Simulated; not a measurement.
Correlation energies from several functionals, in hartree. Species: Ba2+ [Xe]; K+ [Ar]; Cm+ [Rn] 5f7 7s2. All-electron calculation, non-relativistic Kohn-Sham, PBE, spin-polarised, spherical densities, point nucleus. Program: a radial shooting solver on a logarithmic mesh with Libxc functionals. Every spin shell is full or empty, so the densities are truly spherical. Functionals are evaluated on that one density, not self-consistently.

functional,Ba2+,K+,Cm+
PW92,-5.2977,-1.4710,-10.091
VWN5,-5.3202,-1.4777,-10.130
PZ,-5.2984,-1.4685,-10.095
LYP,-2.7935,-0.77195,-5.1890
AM05,-4.9445,-1.3380,-9.5430
OP (B88),-2.7200,-0.74901,-5.0955
SCAN,-2.9652,-0.70940,-6.0830
r2SCAN,-2.9846,-0.71639,-6.0941
Tao-Mo,-2.8800,-0.67017,-5.8963

Cost: 3 timed runs behind this took 0.19 to 0.48 s of wall time each, on one thread (processor not recorded).
